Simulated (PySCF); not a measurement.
Screening by computed properties: pick the candidate that meets the target.

Species are written as SMILES; each is one conformer at its optimised geometry, gas phase (atoms past krypton carry core potentials, spin–orbit coupling is left out). Electronic properties by PySCF.

Dipoles, sizes and rotational constants follow the conformer. The torsions of the flexible species, by atom-mapped SMILES:
- `[CH3:1][O:2][C@H:3]([CH3:4])[CH2:5][Cl:6]`: C1–O2–C3–C4 -75°, O2–C3–C5–Cl6 -173°
- `[CH2:1]=[CH:2]/[CH:3]=[N:4]\[CH:5]=[O:6]`: C1–C2–C3–N4 -178°, C3–N4–C5–O6 -72°

The conformers of `N[CH2][GeH]1[CH2]CC[CH2]1` aren't listed.

(1) Wanted: HOMO energy above -6.2 eV (B3LYP/def2-SVPD) and static isotropic polarisability above 127 au (B3LYP/def2-SVPD), at PBE0-D3(BJ)/def2-SVP geometries. Which candidate meets both?
A. `CN[SiH](C)C`
B. `C=C(C)C#CC(Cl)(Cl)Cl`
C. `CO[C@H](C)CCl`
D. `N[CH2][GeH]1[CH2]CC[CH2]1`
E. `C(=O)/N=C\C=C`
F. `C[CH2][In](<-[NH3])([CH2]C)[CH2]C`

(2) Wanted: HOMO–LUMO gap between 5.2 eV and 6 eV (B3LYP/def2-SVPD) and lowest singlet excitation below 6 eV (TDDFT B3LYP/def2-SVPD), at PBE0-D3(BJ)/def2-SVP geometries. Which candidate meets both?
A. `C[CH2][In](<-[NH3])([CH2]C)[CH2]C`
B. `N[CH2][GeH]1[CH2]CC[CH2]1`
C. `C(=O)/N=C\C=C`
D. `C=C(C)C#CC(Cl)(Cl)Cl`
E. `CO[C@H](C)CCl`
F. `CN[SiH](C)C`

## Answers

(1) F. Computed values:
| species | HOMO energy | static isotropic polarisability |
| --- | --- | --- |
| CO[C@H](C)CCl | -7.50 eV | 70.5 au |
| C(=O)/N=C\C=C | -7.36 eV | 64.6 au |
| C=C(C)C#CC(Cl)(Cl)Cl | -7.23 eV | 125.1 au |
| CN[SiH](C)C | -6.24 eV | 74.4 au |
| N[CH2][GeH]1[CH2]CC[CH2]1 | -6.11 eV | 99.7 au |
| C[CH2][In](<-[NH3])([CH2]C)[CH2]C | -5.81 eV | 128.3 au |

(2) D. Computed values:
| species | HOMO–LUMO gap | lowest singlet excitation |
| --- | --- | --- |
| C(=O)/N=C\C=C | 4.98 eV | 3.81 eV |
| C[CH2][In](<-[NH3])([CH2]C)[CH2]C | 5.09 eV | 4.37 eV |
| C=C(C)C#CC(Cl)(Cl)Cl | 5.30 eV | 4.89 eV |
| N[CH2][GeH]1[CH2]CC[CH2]1 | 6.36 eV | 5.34 eV |
| CN[SiH](C)C | 6.59 eV | 5.62 eV |
| CO[C@H](C)CCl | 7.78 eV | 6.81 eV |

Cost: 6 timed runs behind this (TDDFT B3LYP/def2-SVPD; inputs of 11 to 26 atoms) needed 46 s to 4.3 min of wall time each (median 96 s), on one thread of various AMD EPYC and Arm Neoverse processors (where recorded). Some hosts were shared with other jobs.
